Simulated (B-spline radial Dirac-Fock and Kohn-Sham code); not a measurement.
# Electron momentum distribution of Es⁸⁷⁺: Compton profiles

System: Es⁸⁷⁺, configuration [Ne] 3s2.

The run's input, task.json:

```json
{"items": [{
  "Z": 99,
  "q": 87,
  "cfg": [[1, 0, 2], [2, 0, 2], [2, 1, 6], [3, 0, 2]],
  "A": 252,
  "rrms": 5.8505,
  "do": ["scatter"],
  "s": [0.0, 0.05, 0.1, 0.15, 0.2, 0.25, 0.3, 0.35, 0.4, 0.45, 0.5, 0.6, 0.7, 0.8, 0.9, 1.0, 1.1, 1.2, 1.4, 1.6, 1.8, 2.0, 2.5, 3.0, 3.5, 4.0, 5.0, 6.0],
  "pz": [0, 0.1, 0.14, 0.21, 0.3, 0.43, 0.62, 0.9, 1.3, 1.9, 2.7, 3.9, 5.6, 8.0, 12.0, 17.0, 24.0, 35.0, 50.0, 72.0, 100.0],
  "hv_scatter": [2000, 5000, 10000, 17479.3, 50000, 100000, 200000, 1000000]
}]}
```

Launch: `python xray_run.py task.json out`

Method: the impulse approximation on configuration-average Dirac-Fock orbitals. Computed with a radial B-spline solver. pz is in atomic units of momentum; subshell profiles are per electron, for a selection of subshells; open shells are spread over both j values by their weights.

| pz | J total | J 1s1/2 | J 2s1/2 | J 2p1/2 | J 3s1/2 |
| --- | --- | --- | --- | --- | --- |
| 3.9 | 0.2145 | 0.00655 | 0.0226 | 0.0111 | 0.0396 |
| 5.6 | 0.1998 | 0.00653 | 0.0217 | 0.0111 | 0.0332 |
| 8 | 0.1766 | 0.00648 | 0.0202 | 0.0111 | 0.0233 |
| 12 | 0.1428 | 0.00637 | 0.0169 | 0.0110 | 0.0107 |
| 17 | 0.1170 | 0.00617 | 0.0123 | 0.0105 | 0.00477 |
| 24 | 0.09305 | 0.00581 | 0.00675 | 0.00932 | 0.00420 |
| 35 | 0.05693 | 0.00510 | 0.00208 | 0.00668 | 0.00218 |
| 50 | 0.02721 | 0.00404 | 0.000633 | 0.00353 | 0.000355 |
| 72 | 0.01169 | 0.00268 | 0.000554 | 0.00125 | 0.000140 |
| 100 | 0.005247 | 0.00151 | 0.000391 | 0.000369 | 0.000112 |

Q: What is the peak value J(0), and which subshell contributes most to it?

A: J(0) = 0.2308. The 3s1/2 subshell gives the largest part, 41 %.

Mean momentum ⟨p⟩ by subshell (a.u.): 1s1/2 130, 2s1/2 46.6, 2p1/2 59.7, 2p3/2 45.8, 3s1/2 24.9.
